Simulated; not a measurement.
Consider the substitution at a C–Si bond: `C[SiH2][SiH](C)F` + `[NH2][Al]([NH2])[OH]` → `C[O][Al]([NH2])[NH2]` + `C[SiH2][SiH2]F`.

Calculated with an electronic-structure code (gas phase, PBE0-D4/def2-TZVP geometries, no zero-point term in ΔE). CCSD(T)/CBS adds triple-zeta CCSD(T) − MP2 to the extrapolated MP2 energy (def2 sets, frozen cores). This one scheme is used for every species. Functionals use def2-TZVPP. B3LYP here is the variant with VWN-RPA as its local correlation; programs differ in this. Each species was taken in one conformer, which may not be the lowest.

| level | ΔE (kJ/mol) |
| --- | --- |
| B3LYP-D4 | 103.2 |
| BHLYP | 100.4 |

Q: What does CCSD(T)/CBS give? (An estimate is asked.)

A: the program gave: +113.0 kJ/mol. The listed levels differ from it by -9.8, -12.6 kJ/mol.

Q: What do rigid-rotor, harmonic-oscillator terms from PBE0-D4/def2-TZVP frequencies (298.15 K, 1 bar) make of the CCSD(T)/CBS value? (Estimate.)

A: Computed: ΔZPE = -0.6 kJ/mol, ΔH = +112.2 kJ/mol, ΔS = 13 J/(mol·K), ΔG = +108.4 kJ/mol. Modes under 50 cm⁻¹ make the entropy rough.

Largest T1 diagnostic among the species: 0.012.

In def2-TZVPP, CCSD(T) changes the Hartree–Fock value by +17.2 kJ/mol (the triples alone add +1.7 kJ/mol) and MP2 changes it by +24.7 kJ/mol. Leaving LDA and LC-ωPBE aside and taking each functional with its dispersion term where it has one, the values, not all of them listed here, spread over 10.3 kJ/mol, from BLYP-D4 to PBE-QIDH.

CCSD(T)/CBS has its own doubt, a few kJ/mol and more with outer-core shells, so smaller differences from it don't rank the levels.

Wall-clock times of runs on species here (9 to 14 atoms): BLYP-D4/def2-TZVPP single point (4 runs), 1.2 to 2.3 s each on 2 to 4 threads; CCSD(T)/def2-TZVPP single point (4 runs), 38 s to 4.3 min each on 2 to 4 threads, plus one NVIDIA H100 GPU for one of the runs. They ran on AMD EPYC 7B13 or AMD EPYC 9R45 (where recorded). Some hosts and some GPUs were shared, so the times are rough. The program was a development build.
